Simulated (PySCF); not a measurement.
Record of a relaxation.

Species: (H2Al-mu-SMe)2, C2H10Al2S2.
Bonds: Al1–S4, Al1–S9, S4–C5, S4–Al6, Al6–S9, S9–C10. Hydrogens: H2, H3 on Al1; H11, H12, H13 on C5; H7, H8 on Al6; H14, H15, H16 on C10.

Computed by this run: PBE0-D3(BJ)/def2-SVP geometry optimisation, gas phase (PySCF 2.14.0); density fitting, grid level 1; the optimiser is geomeTRIC in internal coordinates, started from a GFN2-xTB structure with every atom displaced at random (about 0.03 Å). 11 of its 18 geometries are shown. The frame can shift and turn from step to step; on so coarse a grid that alone can change the energy by a few meV, and forces under 0.02 eV/Å are noise.

Step 0: E = -37075.5963 eV, largest atomic force 2.855 eV/Å
```
atom  x, y, z in Å  |  force x, y, z in eV/Å
Al1    -0.181   -1.143    1.183   -0.414   0.478  -0.496
H2      0.115   -0.585    2.579    0.153   0.196   0.828
H3     -1.046   -2.368    0.760   -0.119  -0.453   0.039
S4     -1.259    0.747    0.084   -0.618  -0.754  -0.066
C5     -1.101    1.988    1.357   -0.718   0.154   1.940
Al6     0.719    1.004   -1.026    0.499  -0.192   0.374
H7      1.471    2.184   -0.355    0.248   0.498   0.178
H8      0.534    0.761   -2.536   -0.036  -0.090  -0.689
S9      1.674   -1.033   -0.177   -0.308  -0.264  -0.894
C10     0.716   -1.968   -1.482   -0.431   2.633  -1.018
H11    -2.067    2.510    1.553    0.252  -0.478  -0.263
H12    -0.765    1.530    2.338   -0.175   0.485  -1.000
H13    -0.413    2.743    1.029    0.749   0.577  -0.080
H14    -0.339   -1.537   -1.601    1.293  -0.601   0.067
H15     1.246   -1.906   -2.453   -0.143   0.154   0.349
H16     0.661   -2.960   -1.185   -0.229  -2.343   0.731
```

Step 2: E = -37076.0435 eV, largest atomic force 0.361 eV/Å
```
atom  x, y, z in Å  |  force x, y, z in eV/Å
Al1    -0.255   -1.089    1.193   -0.097   0.239  -0.010
H2      0.179   -0.562    2.633    0.001  -0.065  -0.034
H3     -1.122   -2.377    0.854    0.048  -0.013   0.034
S4     -1.311    0.820    0.176    0.062  -0.123   0.114
C5     -1.145    2.107    1.466   -0.036   0.163  -0.050
Al6     0.705    1.025   -1.013    0.233  -0.082   0.019
H7      1.519    2.211   -0.328   -0.038  -0.025  -0.025
H8      0.477    0.829   -2.576   -0.026   0.024   0.042
S9      1.577   -1.088   -0.288   -0.299   0.039  -0.183
C10     0.785   -2.098   -1.607    0.265  -0.203   0.137
H11    -2.134    2.557    1.611   -0.022   0.008  -0.002
H12    -0.801    1.661    2.405    0.046  -0.060   0.072
H13    -0.431    2.880    1.146   -0.050  -0.082  -0.005
H14    -0.237   -1.765   -1.816   -0.124   0.033  -0.018
H15     1.391   -1.994   -2.514    0.016  -0.026  -0.031
H16     0.768   -3.150   -1.276    0.021   0.171  -0.061
```

Step 3: E = -37076.0685 eV, largest atomic force 0.169 eV/Å
```
atom  x, y, z in Å  |  force x, y, z in eV/Å
Al1    -0.288   -1.055    1.190    0.012   0.018   0.025
H2      0.212   -0.561    2.620   -0.008  -0.030  -0.042
H3     -1.146   -2.358    0.883    0.006   0.013   0.012
S4     -1.325    0.848    0.213    0.064   0.029   0.059
C5     -1.159    2.144    1.502    0.037  -0.073  -0.111
Al6     0.699    1.025   -1.002    0.085  -0.061  -0.066
H7      1.527    2.197   -0.312   -0.018  -0.030  -0.001
H8      0.436    0.865   -2.564   -0.028   0.028   0.041
S9      1.526   -1.100   -0.327   -0.124   0.109   0.035
C10     0.817   -2.146   -1.649    0.043  -0.146   0.047
H11    -2.151    2.589    1.642   -0.009   0.031   0.031
H12    -0.805    1.695    2.438   -0.011  -0.001   0.031
H13    -0.443    2.908    1.169   -0.046  -0.015   0.001
H14    -0.211   -1.853   -1.897   -0.019   0.009  -0.005
H15     1.451   -2.041   -2.537    0.003  -0.009  -0.017
H16     0.826   -3.192   -1.302    0.011   0.129  -0.041
```

Step 5: E = -37076.0739 eV, largest atomic force 0.034 eV/Å
```
atom  x, y, z in Å  |  force x, y, z in eV/Å
Al1    -0.308   -1.048    1.189    0.006  -0.030   0.006
H2      0.213   -0.575    2.614    0.003   0.001   0.011
H3     -1.168   -2.350    0.889   -0.004   0.000  -0.004
S4     -1.329    0.858    0.225    0.001   0.019   0.000
C5     -1.157    2.149    1.512   -0.008  -0.024  -0.003
Al6     0.687    1.025   -1.013   -0.011   0.010  -0.021
H7      1.522    2.187   -0.320    0.009   0.002   0.004
H8      0.385    0.891   -2.567   -0.007   0.000  -0.007
S9      1.500   -1.086   -0.333   -0.001   0.017   0.013
C10     0.841   -2.160   -1.656   -0.007   0.017  -0.020
H11    -2.146    2.597    1.667    0.001  -0.003   0.003
H12    -0.795    1.703    2.447    0.001   0.007  -0.005
H13    -0.448    2.915    1.173    0.005   0.013   0.001
H14    -0.190   -1.893   -1.926    0.010  -0.002   0.006
H15     1.488   -2.051   -2.535   -0.001   0.004   0.005
H16     0.871   -3.196   -1.299    0.002  -0.032   0.011
```

Step 7: E = -37076.0752 eV, largest atomic force 0.034 eV/Å
```
atom  x, y, z in Å  |  force x, y, z in eV/Å
Al1    -0.317   -1.052    1.186   -0.006   0.006  -0.001
H2      0.197   -0.593    2.619    0.001   0.000   0.002
H3     -1.176   -2.351    0.871    0.003   0.000  -0.006
S4     -1.335    0.863    0.232   -0.002  -0.007  -0.012
C5     -1.155    2.150    1.519    0.001   0.025   0.023
Al6     0.668    1.033   -1.029   -0.020   0.013   0.017
H7      1.511    2.194   -0.344   -0.001   0.003  -0.007
H8      0.346    0.898   -2.579    0.003  -0.009  -0.002
S9      1.493   -1.067   -0.333    0.013  -0.018  -0.010
C10     0.861   -2.164   -1.652    0.005   0.008   0.006
H11    -2.144    2.591    1.692   -0.002  -0.008  -0.003
H12    -0.776    1.705    2.449    0.006  -0.003  -0.004
H13    -0.457    2.924    1.175   -0.001  -0.004  -0.004
H14    -0.173   -1.919   -1.926   -0.001  -0.003   0.001
H15     1.511   -2.048   -2.528    0.000   0.000  -0.001
H16     0.910   -3.198   -1.286    0.001  -0.003   0.001
```

Step 8: E = -37076.0758 eV, largest atomic force 0.033 eV/Å
```
atom  x, y, z in Å  |  force x, y, z in eV/Å
Al1    -0.321   -1.054    1.182   -0.007   0.020  -0.003
H2      0.185   -0.604    2.621   -0.001  -0.001  -0.005
H3     -1.179   -2.351    0.854    0.005   0.001  -0.004
S4     -1.342    0.867    0.237   -0.003  -0.009  -0.011
C5     -1.154    2.151    1.526    0.011   0.026   0.018
Al6     0.652    1.039   -1.038   -0.010  -0.001   0.026
H7      1.499    2.203   -0.362   -0.008   0.004  -0.010
H8      0.321    0.894   -2.585    0.003  -0.009   0.003
S9      1.492   -1.055   -0.333    0.012  -0.018  -0.010
C10     0.877   -2.167   -1.647    0.009  -0.007   0.015
H11    -2.144    2.584    1.712   -0.003  -0.006  -0.001
H12    -0.760    1.706    2.449    0.004  -0.006   0.000
H13    -0.466    2.931    1.175   -0.008  -0.008  -0.005
H14    -0.160   -1.936   -1.924   -0.006  -0.002  -0.002
H15     1.527   -2.046   -2.523    0.000  -0.002  -0.004
H16     0.939   -3.198   -1.277    0.001   0.017  -0.006
```

Step 10: E = -37076.0783 eV, largest atomic force 0.049 eV/Å
```
atom  x, y, z in Å  |  force x, y, z in eV/Å
Al1    -0.339   -1.057    1.167   -0.006   0.028  -0.007
H2      0.140   -0.635    2.624   -0.002  -0.002  -0.010
H3     -1.181   -2.351    0.789    0.006  -0.001   0.003
S4     -1.372    0.874    0.254   -0.016   0.007   0.004
C5     -1.152    2.151    1.546    0.022  -0.011  -0.013
Al6     0.588    1.052   -1.062    0.031  -0.035   0.016
H7      1.430    2.246   -0.435   -0.016   0.005  -0.007
H8      0.234    0.856   -2.599   -0.004  -0.001   0.007
S9      1.493   -1.010   -0.326    0.006   0.001   0.006
C10     0.940   -2.167   -1.629    0.003  -0.020   0.009
H11    -2.144    2.553    1.788   -0.004   0.002   0.007
H12    -0.698    1.709    2.443   -0.001  -0.002   0.006
H13    -0.505    2.953    1.166   -0.015  -0.004  -0.003
H14    -0.105   -1.989   -1.913   -0.006   0.002  -0.003
H15     1.588   -2.028   -2.502    0.000  -0.001  -0.004
H16     1.048   -3.190   -1.244    0.001   0.031  -0.011
```

Step 12: E = -37076.0822 eV, largest atomic force 0.059 eV/Å
```
atom  x, y, z in Å  |  force x, y, z in eV/Å
Al1    -0.372   -1.062    1.141   -0.005  -0.003  -0.002
H2      0.059   -0.685    2.624    0.000  -0.001   0.004
H3     -1.169   -2.358    0.682    0.000  -0.005   0.010
S4     -1.439    0.869    0.278   -0.029   0.018   0.015
C5     -1.156    2.136    1.571   -0.001  -0.044  -0.025
Al6     0.477    1.053   -1.094    0.050  -0.022  -0.022
H7      1.269    2.326   -0.566   -0.002   0.004   0.004
H8      0.090    0.749   -2.605   -0.011   0.004   0.000
S9      1.503   -0.929   -0.295   -0.002   0.028   0.022
C10     1.064   -2.139   -1.591   -0.013   0.006  -0.028
H11    -2.140    2.471    1.923    0.002   0.000   0.009
H12    -0.586    1.708    2.405   -0.001   0.011   0.001
H13    -0.606    2.980    1.138   -0.002   0.011   0.001
H14     0.012   -2.047   -1.892    0.007   0.003   0.001
H15     1.713   -1.961   -2.458    0.002   0.003   0.003
H16     1.246   -3.144   -1.192    0.005  -0.013   0.006
```

Step 14: E = -37076.0838 eV, largest atomic force 0.054 eV/Å
```
atom  x, y, z in Å  |  force x, y, z in eV/Å
Al1    -0.424   -1.075    1.108    0.004  -0.035   0.005
H2     -0.051   -0.767    2.621    0.003  -0.002   0.015
H3     -1.159   -2.368    0.551   -0.009  -0.007   0.010
S4     -1.530    0.856    0.310   -0.025   0.017   0.001
C5     -1.162    2.107    1.595   -0.013  -0.034  -0.006
Al6     0.326    1.042   -1.141    0.021   0.018  -0.037
H7      1.044    2.404   -0.747    0.015   0.002   0.005
H8     -0.108    0.600   -2.604   -0.006  -0.001  -0.008
S9      1.498   -0.812   -0.251   -0.022   0.031   0.035
C10     1.238   -2.081   -1.538   -0.017   0.026  -0.043
H11    -2.105    2.345    2.103    0.007  -0.007   0.002
H12    -0.439    1.717    2.324    0.003   0.014  -0.008
H13    -0.762    3.007    1.113    0.009   0.020   0.000
H14     0.191   -2.111   -1.868    0.017   0.000   0.004
H15     1.888   -1.845   -2.390    0.001   0.004   0.008
H16     1.522   -3.053   -1.118    0.013  -0.047   0.018
```

Step 15: E = -37076.0846 eV, largest atomic force 0.056 eV/Å
```
atom  x, y, z in Å  |  force x, y, z in eV/Å
Al1    -0.454   -1.082    1.093    0.013  -0.041   0.006
H2     -0.103   -0.812    2.618    0.000  -0.001   0.018
H3     -1.165   -2.370    0.492   -0.013  -0.006   0.009
S4     -1.571    0.853    0.326   -0.021   0.016  -0.007
C5     -1.159    2.095    1.604   -0.011  -0.028   0.005
Al6     0.252    1.034   -1.166    0.006   0.029  -0.034
H7      0.941    2.428   -0.837    0.019   0.002   0.005
H8     -0.203    0.530   -2.603   -0.001  -0.001  -0.010
S9      1.484   -0.757   -0.232   -0.022   0.017   0.029
C10     1.318   -2.052   -1.510   -0.017   0.034  -0.038
H11    -2.071    2.289    2.184    0.007  -0.008  -0.001
H12    -0.371    1.726    2.274    0.003   0.015  -0.011
H13    -0.831    3.017    1.109    0.010   0.020  -0.001
H14     0.280   -2.143   -1.856    0.014   0.001   0.004
H15     1.968   -1.787   -2.354   -0.001   0.003   0.008
H16     1.650   -3.001   -1.075    0.014  -0.051   0.020
```

Step 17: E = -37076.0870 eV, largest atomic force 0.022 eV/Å
```
atom  x, y, z in Å  |  force x, y, z in eV/Å
Al1    -0.498   -1.092    1.083    0.000  -0.006   0.001
H2     -0.172   -0.857    2.621   -0.005   0.000   0.004
H3     -1.198   -2.370    0.448   -0.005  -0.001   0.002
S4     -1.609    0.857    0.333    0.004  -0.001  -0.022
C5     -1.143    2.089    1.601    0.005   0.007   0.019
Al6     0.184    1.026   -1.201   -0.006   0.013   0.006
H7      0.862    2.438   -0.932    0.006  -0.001   0.000
H8     -0.288    0.464   -2.611    0.007  -0.002  -0.002
S9      1.454   -0.710   -0.206   -0.008  -0.014  -0.003
C10     1.389   -2.026   -1.471    0.000   0.009   0.001
H11    -2.010    2.235    2.257    0.004  -0.005   0.000
H12    -0.288    1.745    2.199    0.004   0.006  -0.010
H13    -0.891    3.033    1.102   -0.005   0.004  -0.002
H14     0.366   -2.178   -1.838    0.001   0.000   0.001
H15     2.043   -1.734   -2.302   -0.001  -0.001   0.002
H16     1.765   -2.952   -1.017   -0.002  -0.008   0.004
```

**Question.** Summarise the path.

**Answer.** The energy falls by 11.32 kcal/mol from step 0 to step 17; nine tenths of that is first reached at step 2. It rises by more than 0.2 meV at step 13. The largest force goes from 2.855 to 0.022 eV/Å. Among the bonds S4–Al6 changes most, from 2.283 to 2.365 Å; the atoms move by 0.587 Å rms after alignment.

**Question.** Follow the three bonds and two angles with the largest change from start to end.

**Answer.** 
```
step  E above end (kcal/mol)  largest force (eV/Å)  S4–Al6 (Å)  Al1–S4 (Å)  Al1–S9 (Å)  Al1–S9–C10 (°)  Al6–S9–C10 (°)
   0                   11.32                 2.855       2.283       2.438       2.303            88.6            88.5
   1                    2.62                 0.695       2.325       2.429       2.337            93.0            92.5
   2                    1.00                 0.361       2.350       2.407       2.355            96.7            96.4
   3                    0.43                 0.169       2.367       2.377       2.365           100.2            99.9
   4                    0.34                 0.099       2.370       2.369       2.365           101.1           100.7
   5                    0.30                 0.034       2.372       2.367       2.364           101.5           101.1
   6                    0.29                 0.028       2.373       2.368       2.363           101.6           101.3
   7                    0.27                 0.034       2.373       2.370       2.363           101.7           101.6
   8                    0.26                 0.033       2.372       2.371       2.363           101.7           101.8
   9                    0.23                 0.034       2.370       2.372       2.363           101.7           102.2
  10                    0.20                 0.049       2.368       2.372       2.364           101.7           102.4
  11                    0.16                 0.060       2.365       2.371       2.364           101.7           102.4
  12                    0.11                 0.059       2.363       2.369       2.365           101.7           102.2
  13                    0.13                 0.124       2.357       2.361       2.370           102.0           101.6
  14                    0.07                 0.054       2.363       2.364       2.369           102.2           102.1
  15                    0.06                 0.056       2.363       2.362       2.370           102.7           102.3
  16                    0.00                 0.031       2.365       2.364       2.371           103.5           102.7
  17                    0.00                 0.022       2.365       2.366       2.370           103.4           102.6
```

The cost below is that of the whole optimisation. The run took 4.0 min on Arm Neoverse V1, one thread, on a shared host, and the process peaked at 0.63 GiB of memory.
